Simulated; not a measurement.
C20H4ClCrF8N4⁺, that is CrCl octafluoroporphyrin with one electron fewer. The state is a quintet with charge 1. Geometry PBE-D4/def2-SVP, that of the neutral quartet; atoms count from 1.

```tsv
atom	x (Å)	y (Å)	z (Å)
F1	0.041	2.245	5.000
C2	-0.483	1.748	3.884
C3	-1.805	1.634	3.528
F4	-2.888	1.991	4.211
C5	-1.836	1.022	2.219
C6	-3.007	0.749	1.515
C7	-3.041	0.155	0.255
N8	-1.949	-0.249	-0.486
C9	-2.444	-0.762	-1.669
C10	-1.691	-1.271	-2.725
C11	-0.299	-1.337	-2.732
N12	0.543	-0.917	-1.721
C13	1.831	-1.152	-2.158
C14	3.003	-0.865	-1.461
C15	3.036	-0.288	-0.194
N16	1.943	0.088	0.561
C17	2.439	0.630	1.731
C18	1.686	1.155	2.779
C19	0.294	1.206	2.793
N20	-0.549	0.757	1.795
C21	3.883	0.574	1.722
F22	4.653	1.003	2.718
C23	4.253	0.005	0.528
F24	5.474	-0.257	0.071
C25	1.800	-1.755	-3.471
F26	2.883	-2.116	-4.153
C27	0.479	-1.871	-3.827
F28	-0.046	-2.371	-4.941
C29	-3.888	-0.699	-1.664
F30	-4.657	-1.134	-2.658
C31	-4.258	-0.130	-0.470
F32	-5.479	0.128	-0.011
H33	-3.964	1.019	1.983
H34	-2.228	-1.645	-3.607
H35	3.960	-1.109	-1.941
H36	2.225	1.554	3.649
Cr37	0.005	0.139	-0.064
Cl38	0.081	2.126	-0.986
```

Single mean-field runs in def2-SVP are fitted with def2-universal-jkfit.

Problem. Estimate the Mulliken populations of the heavy atoms from the PBE0/def2-SVP orbitals of the program.

Solution. 
```json
{"atom": "F1", "charge (e)": "-0.15", "spin (α − β)": "0.00", "d electrons": "–"}
{"atom": "C2", "charge (e)": "0.25", "spin (α − β)": "0.02", "d electrons": "–"}
{"atom": "C3", "charge (e)": "0.25", "spin (α − β)": "0.02", "d electrons": "–"}
{"atom": "F4", "charge (e)": "-0.15", "spin (α − β)": "0.00", "d electrons": "–"}
{"atom": "C5", "charge (e)": "0.09", "spin (α − β)": "-0.08", "d electrons": "–"}
{"atom": "C6", "charge (e)": "0.04", "spin (α − β)": "0.31", "d electrons": "–"}
{"atom": "C7", "charge (e)": "0.09", "spin (α − β)": "-0.08", "d electrons": "–"}
{"atom": "N8", "charge (e)": "-0.42", "spin (α − β)": "0.03", "d electrons": "–"}
{"atom": "C9", "charge (e)": "0.09", "spin (α − β)": "-0.08", "d electrons": "–"}
{"atom": "C10", "charge (e)": "0.04", "spin (α − β)": "0.31", "d electrons": "–"}
{"atom": "C11", "charge (e)": "0.09", "spin (α − β)": "-0.08", "d electrons": "–"}
{"atom": "N12", "charge (e)": "-0.42", "spin (α − β)": "0.03", "d electrons": "–"}
{"atom": "C13", "charge (e)": "0.09", "spin (α − β)": "-0.08", "d electrons": "–"}
{"atom": "C14", "charge (e)": "0.04", "spin (α − β)": "0.31", "d electrons": "–"}
{"atom": "C15", "charge (e)": "0.09", "spin (α − β)": "-0.08", "d electrons": "–"}
{"atom": "N16", "charge (e)": "-0.42", "spin (α − β)": "0.03", "d electrons": "–"}
{"atom": "C17", "charge (e)": "0.09", "spin (α − β)": "-0.08", "d electrons": "–"}
{"atom": "C18", "charge (e)": "0.04", "spin (α − β)": "0.31", "d electrons": "–"}
{"atom": "C19", "charge (e)": "0.09", "spin (α − β)": "-0.08", "d electrons": "–"}
{"atom": "N20", "charge (e)": "-0.42", "spin (α − β)": "0.03", "d electrons": "–"}
{"atom": "C21", "charge (e)": "0.25", "spin (α − β)": "0.02", "d electrons": "–"}
{"atom": "F22", "charge (e)": "-0.15", "spin (α − β)": "0.00", "d electrons": "–"}
{"atom": "C23", "charge (e)": "0.25", "spin (α − β)": "0.02", "d electrons": "–"}
{"atom": "F24", "charge (e)": "-0.15", "spin (α − β)": "0.00", "d electrons": "–"}
{"atom": "C25", "charge (e)": "0.25", "spin (α − β)": "0.02", "d electrons": "–"}
{"atom": "F26", "charge (e)": "-0.15", "spin (α − β)": "0.00", "d electrons": "–"}
{"atom": "C27", "charge (e)": "0.25", "spin (α − β)": "0.02", "d electrons": "–"}
{"atom": "F28", "charge (e)": "-0.15", "spin (α − β)": "0.00", "d electrons": "–"}
{"atom": "C29", "charge (e)": "0.25", "spin (α − β)": "0.02", "d electrons": "–"}
{"atom": "F30", "charge (e)": "-0.15", "spin (α − β)": "0.00", "d electrons": "–"}
{"atom": "C31", "charge (e)": "0.25", "spin (α − β)": "0.02", "d electrons": "–"}
{"atom": "F32", "charge (e)": "-0.15", "spin (α − β)": "0.00", "d electrons": "–"}
{"atom": "Cr37", "charge (e)": "0.79", "spin (α − β)": "3.18", "d electrons": "4.38"}
{"atom": "Cl38", "charge (e)": "-0.18", "spin (α − β)": "-0.04", "d electrons": "–"}
```
Mulliken values depend strongly on the basis.

Problem. Where does the spin sit?

Solution. Summed by element: F 0.02, C 0.78, N 0.12, H -0.05, Cr 3.18, Cl -0.04, of 4 unpaired in all. Largest on single atoms: Cr37 3.18, C6 0.31, C18 0.31.

Problem. And the Mayer bond orders between heavy atoms (over 0.3, the first 40 of 41)?

Solution. N8–Cr37 0.54 (2.04 Å); N12–Cr37 0.54 (2.04 Å); N16–Cr37 0.54 (2.04 Å); N20–Cr37 0.54 (2.04 Å); Cr37–Cl38 1.20 (2.19 Å); F1–C2 1.17 (1.33 Å); C2–C3 1.42 (1.37 Å); C2–C19 1.12 (1.45 Å); C3–F4 1.17 (1.33 Å); C3–C5 1.12 (1.45 Å); C5–C6 1.31 (1.39 Å); C5–N20 1.20 (1.38 Å); C6–C7 1.31 (1.39 Å); C7–N8 1.20 (1.38 Å); C7–C31 1.12 (1.45 Å); N8–C9 1.20 (1.38 Å); C9–C10 1.31 (1.39 Å); C9–C29 1.12 (1.45 Å); C10–C11 1.31 (1.39 Å); C11–N12 1.20 (1.38 Å); C11–C27 1.12 (1.45 Å); N12–C13 1.20 (1.38 Å); C13–C14 1.31 (1.39 Å); C13–C25 1.12 (1.45 Å); C14–C15 1.31 (1.39 Å); C15–N16 1.20 (1.38 Å); C15–C23 1.12 (1.44 Å); N16–C17 1.20 (1.38 Å); C17–C18 1.31 (1.39 Å); C17–C21 1.12 (1.45 Å); C18–C19 1.31 (1.39 Å); C19–N20 1.20 (1.38 Å); C21–F22 1.17 (1.33 Å); C21–C23 1.42 (1.37 Å); C23–F24 1.17 (1.33 Å); C25–F26 1.17 (1.33 Å); C25–C27 1.42 (1.37 Å); C27–F28 1.17 (1.33 Å); C29–F30 1.17 (1.33 Å); C29–C31 1.42 (1.37 Å).
